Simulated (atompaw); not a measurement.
**LDA (PW92) PAW (atompaw) dataset for nickel (Ni), scalar-relativistic all-electron reference.**

atompaw 4.2.0.5 input, output lines left out:

```
Ni 28
LDA-PW scalarrelativistic loggrid 1500 logderivrange -3 5 201
4 4 3 0 0 0
4 0 1
4 1 1
3 2 8
0 0 0
c
c
c
v
c
c
v
v
2
1.70 1.40 1.60 1.05
y
0.34
n
y
0.25
n
y
-0.3
n
custom polynom vanderbiltortho sinc
bessel
1.70
1.70
1.70
1.70
1.55
1.70
```

All-electron outer shells of the reference configuration (LDA (PW92), scalar-relativistic, ld1.x):

```tsv
shell	level (eV)	outermost node (bohr)	outermost maximum (bohr)
3s	-112.46	0.30	0.64
3p	-73.23	0.27	0.65
3d	-11.05	–	0.63
4s	-7.10	0.92	2.18
4p	-2.26	1.00	2.98
```

**Question.** Estimate the cutoffs (Ry, on a coarse ladder) from which the occupation-weighted sum of valence levels, in a spherical-Bessel basis at the reference potential, stays within 10 and 1 mRy of its value at 400 Ry.

**Answer.** 60 Ry and 100 Ry.

**Question.** Does the potential have ghost states?

**Answer.** Ghost states, extra bound levels that the all-electron valence spectrum of the same l lacks: s at -111.6 eV, p at -66.9 eV. A true bound ghost makes a file unfit for plane-wave use.

**Question.** Is the overlap operator S = 1 + Σ q|β⟩⟨β| positive definite (Bessel basis up to 400 Ry)?

**Answer.** Yes: its lowest eigenvalue is 0.51 (d channel).

**Question.** Which valence shell sets the plane-wave cutoff?

**Answer.** 3d: its level needs 60 Ry to come within 1 mRy, against 21 Ry for 4p.

Time and hardware: the atompaw run behind this took 13 s (wall time) on one thread (processor not recorded).
